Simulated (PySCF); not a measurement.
## A survey of ²⁹Si NMR shifts

[PySCF 2.14: σ from GIAO-PBE0/pcSseg-1; geometry: GFN2-xTB; no solvent model; equivalent nuclei averaged; one computed conformer; relativity neglected]

Shieldings were converted by a linear fit to measured shifts: ²⁹Si (scatter 8.9 ppm rms, 25.8 ppm with the 6 outliers that the fit left out vs TMS, solution or neat liquid). Occasional misses reach two or three times the rms, and more in compound classes unlike the fitted ones.

Give the ²⁹Si shifts of `C=C[SiH2]O[Si@@H]1C=C[SiH2]N1`, `C=C(/C=N\C)O[SiH2]OC`, `CN[Si](C)(C)[SiH2][SiH2]F`, `[SiH3]N[Si@@H]1C=CC(O[SiH3])=C1`, `CCC[SiH2][SiH2]O[SiH3]`, `CC[Si@@H](Cl)SCC[SiH3]`, `C[C@H](N)C[SiH2][SiH2][SiH2]F`.

## Answers


| compound | environment | δ (ppm) |
| --- | --- | --- |
| [CH2:1]=[CH:2][SiH2:3][O:4][Si@@H:5]1[CH:6]=[CH:7][SiH2:8][NH:9]1 | Si5: silicon bonded to C, N, O, H, in a 5-membered ring | -31.1 |
| [CH2:1]=[CH:2][SiH2:3][O:4][Si@@H:5]1[CH:6]=[CH:7][SiH2:8][NH:9]1 | Si3: silicon bonded to C, O, 2 H | -34.3 |
| [CH2:1]=[CH:2][SiH2:3][O:4][Si@@H:5]1[CH:6]=[CH:7][SiH2:8][NH:9]1 | Si8: silicon bonded to C, N, 2 H, in a 5-membered ring | -37.3 |
| C=C(/C=N\C)O[SiH2]OC | silicon bonded to 2 O, 2 H | -37.7 |
| [CH3:1][NH:2][Si:3]([CH3:4])([CH3:5])[SiH2:6][SiH2:7][F:8] | Si7: silicon bonded to F, Si, 2 H | 7.2 |
| [CH3:1][NH:2][Si:3]([CH3:4])([CH3:5])[SiH2:6][SiH2:7][F:8] | Si3: silicon bonded to 2 C, N, Si | -8.3 |
| [CH3:1][NH:2][Si:3]([CH3:4])([CH3:5])[SiH2:6][SiH2:7][F:8] | Si6: silicon bonded to 2 Si, 2 H | -116.5 |
| [SiH3:1][NH:2][Si@@H:3]1[CH:4]=[CH:5][C:6]([O:7][SiH3:8])=[CH:9]1 | Si3: silicon bonded to 2 C, N, H, in a 5-membered ring | -21.2 |
| [SiH3:1][NH:2][Si@@H:3]1[CH:4]=[CH:5][C:6]([O:7][SiH3:8])=[CH:9]1 | Si8: silicon bonded to O, 3 H | -43.0 |
| [SiH3:1][NH:2][Si@@H:3]1[CH:4]=[CH:5][C:6]([O:7][SiH3:8])=[CH:9]1 | Si1: silicon bonded to N, 3 H | -52.3 |
| [CH3:1][CH2:2][CH2:3][SiH2:4][SiH2:5][O:6][SiH3:7] | Si5: silicon bonded to O, Si, 2 H | -31.4 |
| [CH3:1][CH2:2][CH2:3][SiH2:4][SiH2:5][O:6][SiH3:7] | Si7: silicon bonded to O, 3 H | -43.3 |
| [CH3:1][CH2:2][CH2:3][SiH2:4][SiH2:5][O:6][SiH3:7] | Si4: silicon bonded to C, Si, 2 H | -72.8 |
| [CH3:1][CH2:2][Si@@H:3]([Cl:4])[S:5][CH2:6][CH2:7][SiH3:8] | Si3: silicon bonded to C, Cl, S, H | 8.7 |
| [CH3:1][CH2:2][Si@@H:3]([Cl:4])[S:5][CH2:6][CH2:7][SiH3:8] | Si8: silicon bonded to C, 3 H | -67.0 |
| [CH3:1][C@H:2]([NH2:3])[CH2:4][SiH2:5][SiH2:6][SiH2:7][F:8] | Si7: silicon bonded to F, Si, 2 H | 7.2 |
| [CH3:1][C@H:2]([NH2:3])[CH2:4][SiH2:5][SiH2:6][SiH2:7][F:8] | Si5: silicon bonded to C, Si, 2 H | -67.4 |
| [CH3:1][C@H:2]([NH2:3])[CH2:4][SiH2:5][SiH2:6][SiH2:7][F:8] | Si6: silicon bonded to 2 Si, 2 H | -120.2 |

Cost: 7 timed runs behind this (PBE0/pcSseg-1 NMR shielding; inputs of 20 to 22 atoms) took 46 to 99 s of wall time each (median 70 s), on one thread of Arm Neoverse N1 or Arm Neoverse V1. The hosts were shared, so the times are rough.
